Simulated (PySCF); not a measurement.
2-phenylselenophene (C10H8Se), SMILES c1ccc(-c2ccc[se]2)cc1. Atoms are numbered in the order given.

```xyz
19

C     -3.8056     0.4456    -0.4098
C     -3.1289    -0.7731    -0.3895
C     -1.7400    -0.8030    -0.3141
C     -0.9943     0.3851    -0.2483
C      0.4676     0.3688    -0.1729
C      1.3499     1.3274    -0.6104
C      2.7276     1.0381    -0.3941
C      2.9710    -0.1564     0.2235
Se     1.3994    -1.0567     0.6071
C     -1.6903     1.6057    -0.2602
C     -3.0783     1.6340    -0.3466
H     -4.8959     0.4695    -0.4717
H     -3.6868    -1.7110    -0.4421
H     -1.2190    -1.7644    -0.3269
H      1.0113     2.2334    -1.1171
H      3.5290     1.7121    -0.7040
H      3.9390    -0.5818     0.4860
H     -1.1328     2.5410    -0.1785
H     -3.5985     2.5949    -0.3517
```

The structure is a stationary point at PBE0-D3(BJ)/def2-SVP. Other conformers were not sampled.

Level of theory: ωB97X/def2-SVP run with PySCF.

ESP charges are fitted to the potential on shells at 1.4 to 2.0 van der Waals radii. Atomic charges (e):

```json
[
 {"atom": "C1", "meta-Löwdin": "-0.10", "IAO": "-0.14", "Löwdin": "___", "ESP fit": "-0.14", "Mulliken": "-0.01"},
 {"atom": "C2", "meta-Löwdin": "-0.10", "IAO": "-0.13", "Löwdin": "___", "ESP fit": "-0.15", "Mulliken": "0.00"},
 {"atom": "C3", "meta-Löwdin": "-0.11", "IAO": "-0.15", "Löwdin": "___", "ESP fit": "-0.15", "Mulliken": "-0.04"},
 {"atom": "C4", "meta-Löwdin": "0.01", "IAO": "0.00", "Löwdin": "-0.04", "ESP fit": "0.24", "Mulliken": "0.08"},
 {"atom": "C5", "meta-Löwdin": "-0.13", "IAO": "-0.16", "Löwdin": "-0.15", "ESP fit": "-0.24", "Mulliken": "-0.13"},
 {"atom": "C6", "meta-Löwdin": "-0.14", "IAO": "-0.17", "Löwdin": "___", "ESP fit": "0.00", "Mulliken": "-0.03"},
 {"atom": "C7", "meta-Löwdin": "-0.13", "IAO": "-0.16", "Löwdin": "-0.07", "ESP fit": "-0.25", "Mulliken": "0.01"},
 {"atom": "C8", "meta-Löwdin": "-0.25", "IAO": "-0.33", "Löwdin": "___", "ESP fit": "-0.21", "Mulliken": "-0.14"},
 {"atom": "Se9", "meta-Löwdin": "0.29", "IAO": "0.36", "Löwdin": "___", "ESP fit": "0.07", "Mulliken": "0.17"},
 {"atom": "C10", "meta-Löwdin": "-0.10", "IAO": "-0.14", "Löwdin": "___", "ESP fit": "-0.19", "Mulliken": "-0.04"},
 {"atom": "C11", "meta-Löwdin": "-0.10", "IAO": "-0.14", "Löwdin": "___", "ESP fit": "-0.14", "Mulliken": "0.00"},
 {"atom": "H12", "meta-Löwdin": "0.10", "IAO": "0.14", "Löwdin": "___", "ESP fit": "0.14", "Mulliken": "0.02"},
 {"atom": "H13", "meta-Löwdin": "0.10", "IAO": "0.14", "Löwdin": "0.03", "ESP fit": "0.14", "Mulliken": "0.02"},
 {"atom": "H14", "meta-Löwdin": "0.10", "IAO": "0.14", "Löwdin": "0.03", "ESP fit": "0.13", "Mulliken": "0.01"},
 {"atom": "H15", "meta-Löwdin": "0.11", "IAO": "0.14", "Löwdin": "0.03", "ESP fit": "0.11", "Mulliken": "0.01"},
 {"atom": "H16", "meta-Löwdin": "0.11", "IAO": "0.15", "Löwdin": "0.03", "ESP fit": "0.17", "Mulliken": "0.02"},
 {"atom": "H17", "meta-Löwdin": "0.12", "IAO": "0.16", "Löwdin": "0.03", "ESP fit": "0.20", "Mulliken": "0.06"},
 {"atom": "H18", "meta-Löwdin": "0.10", "IAO": "0.14", "Löwdin": "0.03", "ESP fit": "0.14", "Mulliken": "0.00"},
 {"atom": "H19", "meta-Löwdin": "0.10", "IAO": "0.14", "Löwdin": "0.03", "ESP fit": "0.14", "Mulliken": "0.02"}
]
```

Task: Complete the blanks. (An estimate is asked for; the answer gives what the named calculation found.)

Result: 
- C1, Löwdin: -0.03
- C2, Löwdin: -0.02
- C3, Löwdin: -0.03
- C6, Löwdin: -0.07
- C8, Löwdin: -0.18
- Se9, Löwdin: 0.38
- C10, Löwdin: -0.02
- C11, Löwdin: -0.02
- H12, Löwdin: 0.03

Computed Mayer and Wiberg (Löwdin basis) orders of the bonds:
| bond | Mayer | Wiberg |
|---|---|---|
| C1–C2 | 1.40 | 1.46 |
| C2–C3 | 1.42 | 1.48 |
| C3–C4 | 1.37 | 1.40 |
| C4–C5 | 1.02 | 1.09 |
| C5–C6 | 1.62 | 1.62 |
| C6–C7 | 1.24 | 1.28 |
| C7–C8 | 1.63 | 1.69 |
| C5–Se9 | 1.12 | 1.23 |
| C8–Se9 | 1.15 | 1.29 |
| C4–C10 | 1.39 | 1.39 |
| C1–C11 | 1.39 | 1.46 |
| C10–C11 | 1.41 | 1.48 |
| C1–H12 | 0.99 | 0.93 |
| C2–H13 | 0.99 | 0.93 |
| C3–H14 | 0.99 | 0.93 |
| C6–H15 | 0.99 | 0.93 |
| C7–H16 | 0.99 | 0.93 |
| C8–H17 | 0.97 | 0.96 |
| C10–H18 | 0.99 | 0.93 |
| C11–H19 | 0.99 | 0.93 |
